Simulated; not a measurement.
Species: Th13+. Configuration: [Xe] 4f14 5d9 (the NIST ground configuration).

All-electron calculation, scalar-relativistic Kohn-Sham, PBE, spin-polarised, spherical densities, finite nucleus; open shells are filled with parallel spins first (spin-orbit coupling, left out, can overturn this in heavy ions); Fermi nuclear charge, rms radius 5.7848 fm. Program: a radial shooting solver on a logarithmic mesh with Libxc functionals.

Energy parts (eV):
total: -718049.50
kinetic: 836192.70
electron-nucleus: -1794580.27
Hartree: 252483.77
exchange-correlation: -12145.69

Orbitals (lengths in bohr, moments of r in powers of bohr; r(max) is where P^2 peaks):
orbital  occ.  eigenvalue (eV)    r(max)
1s up       1        -110114.8  0.008453
1s down     1        -110114.8  0.008453
2s up       1        -20586.69   0.04996
2s down     1        -20586.48   0.04996
2p up       3        -17273.86   0.04243
2p down     3        -17273.69   0.04243
3s up       1        -5310.192    0.1412
3s down     1        -5310.104    0.1412
3p up       3        -4384.549    0.1434
3p down     3        -4384.453    0.1434
3d up       5        -3551.395    0.1171
3d down     5        -3551.239    0.1171
4s up       1        -1483.562    0.3149
4s down     1        -1483.374    0.3149
4p up       3        -1180.442    0.3354
4p down     3        -1180.268    0.3354
4d up       5        -865.2318    0.3387
4d down     5        -865.0276    0.3388
4f up       7        -527.8711    0.2958
4f down     7        -527.6433    0.2958
5s up       1        -476.3457    0.6574
5s down     1        -475.4169    0.6570
5p up       3        -382.1419    0.7274
5p down     3        -381.0807    0.7269
5d up       5        -278.6951    0.8182
5d down     4        -277.5942    0.8179

The highest occupied level is 5d down at -277.59 eV. The spin density at the nucleus is -14.89 e/bohr^3 (1s -0.40, 2s -3.75, 3s 0.26, 4s 3.75, 5s -14.76). Spin moment in Bohr magnetons: 1. Summed over all electrons, <r^2> = 18.38 bohr^2, which gives a Langevin (diamagnetic) susceptibility term of -14.6 x 10^-6 cm^3/mol. The density falls to 0.001 e/bohr^3 at r = 2.09 bohr. The electron density at the nucleus is 5.726e+06 e/bohr^3 (large components only).

Run time: the calculation behind this took 0.28 s (wall time) on one thread (processor not recorded).
